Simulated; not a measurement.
Consider the formal exchange of groups at the Al–C bond: `[AlH2][CH]1O[SiH2]1` + `ClCCI` → `[AlH2][CH2]CI` + `ClC1O[SiH2]1`.

Calculated with an electronic-structure code (gas phase, PBE0-D4/def2-TZVP geometries, no zero-point term in ΔE). CBS: MP2 limit from def2 TZ/QZ plus the TZ coupled-cluster correction, frozen cores. Functionals use def2-TZVPP. Elements past krypton have def2 core potentials. For I outer-core shells are correlated without core-valence functions, which leaves a few kJ/mol of doubt a bond. Each species was taken in one conformer, which may not be the lowest.

`[AlH2][CH]1O[SiH2]1`:

```xyz
9

Al   -1.440   -0.089   -1.008
C     0.444   -0.154   -0.568
O     0.940   -1.236    0.342
Si    0.960    0.208    1.146
H    -2.468   -0.916   -0.132
H    -1.906    0.892   -2.166
H     1.206    0.122   -1.301
H    -0.017    0.375    2.245
H     2.282    0.798    1.442
```

`ClCCI`:

Cartesian coordinates in Å:
```
Cl 1.879 -0.753 -0.863
C 0.158 -0.645 -0.388
C -0.067 0.636 0.362
I -2.127 0.777 0.936
H -0.431 -0.689 -1.303
H -0.061 -1.518 0.224
H 0.510 0.680 1.282
H 0.139 1.511 -0.250
```

`[AlH2][CH2]CI`:

Cartesian coordinates in Å:
```
Al 1.770 0.164 0.215
C -0.100 0.512 -0.304
C -1.070 -0.549 0.123
I -3.125 -0.143 -0.463
H 2.145 -1.155 1.016
H 2.882 1.223 -0.183
H -0.379 1.490 0.108
H -0.118 0.647 -1.393
H -0.870 -1.522 -0.321
H -1.135 -0.666 1.203
```

`ClC1O[SiH2]1`:

Z-matrix (Å, degrees):
```
C
O 1 1.432
Si 1 1.810 2 60.9
Cl 1 1.764 2 114.3 3 114.1
H 1 1.086 2 113.6 3 -119.7
H 3 1.475 1 120.2 2 100.6
H 3 1.478 1 123.0 2 -97.0
```

```tsv
species	ωB97M-V energy (Eh)
`[AlH2][CH]1O[SiH2]1`	-648.19524
`ClCCI`	-836.49088
`[AlH2][CH2]CI`	-619.89142
`ClC1O[SiH2]1`	-864.79107
```

Task: Work out ΔE.

Result: ΔE = (-619.89142) + (-864.79107) − (-648.19524) − (-836.49088) = 0.00363 Eh = +2.3 kcal/mol. CCSD(T)/CBS gives +3.3 kcal/mol.

Largest T1 diagnostic among the species: 0.014.

Wall times of runs on species here (7 to 10 atoms): PBE0-D4/def2-TZVPP single point (4 runs), 2.3 to 3.8 s each on 2 to 4 threads; wB97M-V/def2-TZVPP single point (4 runs), 8 to 15 s each on 2 to 4 threads; PBE0-D4/def2-TZVP relaxation (4 runs), 13 to 43 s each on 2 to 4 threads, plus one NVIDIA H100 GPU for one of the runs; PBE0-D4/def2-TZVP vibrational analysis (2 runs), 76 s to 2.5 min each on 2 threads. They ran on various AMD EPYC and Arm Neoverse processors. The hosts and some GPUs were shared, so the times are rough. The program was a development build.
